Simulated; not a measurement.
Reactions of C2H6MgO (`C[O][Mg][CH3]`).

Gas-phase electronic energies from the program, PBE0-D4/def2-TZVP geometries. CCSD(T)/CBS is the MP2 limit (def2-TZVPP, def2-QZVPP) plus CCSD(T) − MP2 in def2-TZVPP, frozen cores. This one scheme is used for every species. Functionals use def2-TZVPP. Open shells (•) are unrestricted, without spin–orbit coupling. For Mg outer-core shells are correlated without core-valence functions, which leaves a few kJ/mol of doubt a bond. One conformer a species, not always the lowest.

```tsv
reaction	B2PLYP (kJ/mol)
`C[O][Mg][CH3]` → `[CH3][MgH]` + `C=O`	223
`C[O][Mg][CH3]` + NH₃ → `C[O][Mg][NH2]` + CH₄	-72
`C[O][Mg][CH3]` + `N[SiH](Cl)Cl` → `[CH3][Mg][NH2]` + `CO[SiH](Cl)Cl`	17
`C[O][Mg][CH3]` → `[CH3][Mg]`• + `C[O]`•	408
`C[O][Mg][CH3]` + `[SiH3][O][Mg][O][SiH3]` → `C[O][Mg][O][SiH3]` + `[CH3][Mg][O][SiH3]`	-2
`C[O][Mg][CH3]` + H₂O → `C[O][Mg][OH]` + CH₄	-136
`C[O][Mg][CH3]` + `[CH3][Al]([NH2])[NH2]` → `[CH3][Mg][CH3]` + `C[O][Al]([NH2])[NH2]`	12
`C[O][Mg][CH3]` + H₂O → `[CH3][Mg][OH]` + CH₃OH	-1
`C[O][Mg][CH3]` + `[NH2][Al]([OH])[CH]=O` → `C[O][Mg][OH]` + `[CH3][Al]([NH2])[CH]=O`	12
`C[O][Mg][CH3]` + H–F → `C[O][Mg][F]` + CH₄	-199
```

**Question.** Give the CCSD(T)/CBS values in the same order. (An estimate is asked.)

**Answer.** The program gave: 237, -67, 17, 445, -1, -128, 13, 2, 11, -188 kJ/mol.

Largest T1 diagnostic: 0.019, for `C[O]`•.

Wall times of runs on species here (2 to 12 atoms): PBE0-D4/def2-TZVPP single point (25 runs), 0.15 to 4 s each; PBE0-D4/def2-TZVP vibrational analysis (24 runs), 0.8 s to 3 min each. They ran on 2 to 4 threads of various AMD EPYC, Arm Neoverse and Intel Xeon processors (where recorded). Some hosts were shared, so the times are rough. The program was a development build.
